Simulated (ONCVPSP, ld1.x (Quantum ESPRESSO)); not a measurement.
Pseudopotentials across the periodic table

Generated with ld1.x 7.5 (TM, RRKJ, ultrasoft, PAW), atompaw 4.2 or ONCVPSP 4.0.1. The cutoff is in Ry: for ld1.x and atompaw files where the sum of valence levels is converged to 10 mRy in a Bessel basis, for ONCV files where the hardest occupied wave has 1 mHa per electron of residual kinetic energy. The error is the largest all-electron minus pseudo excitation energy over each file’s own test configurations (ionisations up to +4, promotions, holes and added fractions of an electron), all of which were solved. The labels leave out finer settings (local radius, basis sizes, second energies), which also bear on the numbers. Spin-polarised tests are not counted. The rows are a selection from randomly drawn settings: files with unsolved tests, undetermined cutoffs or missed reference levels are left out.

A true bound ghost makes a file unfit for plane-wave use even where its test errors are small: the radial tests pick states by their node count and pass the ghost by.

| element | potential | cutoff (Ry) | largest error (meV) | bound ghosts |
| --- | --- | --- | --- | --- |
| P | RRKJ, PBE, scalar-relativistic, rc 1.25/2.05/2.20 (spd), local s, core correction no, reference 3s2 3p3 | 45 | +281 | none |
| P | ONCV, PBEsol, non-relativistic, rc 1.65/1.75 (sp), local smoothed, core correction no, reference 3s2 3p3, qcut 3.1/4.1, projectors 2/2 | 116 | +70 | none |
| Tc | ONCV, PBE, scalar-relativistic, rc 1.25/1.85/1.40 (spd), local smoothed, core correction no, reference 4s2 4p6 4d4, qcut 4/7.6/6.7, projectors 2/2/1 | 158 | +6.4 | none |
| Ce | ONCV, BLYP, scalar-relativistic, rc 2.75/2.95/3.00/1.70 (spdf), local smoothed, core correction yes, reference 4f1 5s2 5p6 5d1.5 6s1.5, qcut 4.3/4.6/5.4/6.6, projectors 2/2/2/1 | 191 | -1.9 | none |
| Lu | ONCV, PBEsol, scalar-relativistic, rc 1.75/2.30/3.20/1.00 (spdf), local f, core correction yes, reference 4f14 5s2 5p6 5d1 6s1 6p1, qcut 6.4/5/4.7/14.4, projectors 2/2/1/0 | 272 | -210 | s, p |
| Pb | ONCV, PBE, fully relativistic, rc 2.10/1.75/2.00 (spd), local smoothed, core correction no, reference 5p6 5d10 6s2 6p2, qcut 3/9.1/7.9, projectors 2/3/1 | 46 | -40 | none |
| Am | ONCV, LDA (Perdew-Wang 92), scalar-relativistic, rc 2.05/1.70/2.25/1.25 (spdf), local smoothed, core correction yes, reference 5f7 6s2 6p6 7s1, qcut 6.1/5.3/3.6/10, projectors 2/1/2/2 | 126 | -95 | s, p |

(1) Fill in the row for Ir: ONCV, LDA (Perdew-Wang 92), fully relativistic, rc 1.80/1.85/2.30 (spd), local smoothed, core correction yes, reference 5s2 5p6 5d7 6s2, qcut 5.3/8.1/7.8, projectors 3/2/2.

(2) Fill in the row for Np: ONCV, BLYP, scalar-relativistic, rc 2.35/2.95/3.25/1.85 (spdf), local smoothed, core correction no, reference 5f4 6s2 6p6 6d1 7s0.5, qcut 4.8/4.5/4.3/8.4, projectors 2/2/2/2.

Answers

(1) cutoff 36 Ry, largest error -15 meV, bound ghosts: none.

(2) cutoff 61 Ry, largest error +7.2 meV, bound ghosts: none.

Timing: 9 timed runs behind this took 1.5 to 6.3 s of wall time each (median 4.6 s), on one thread (processor not recorded).
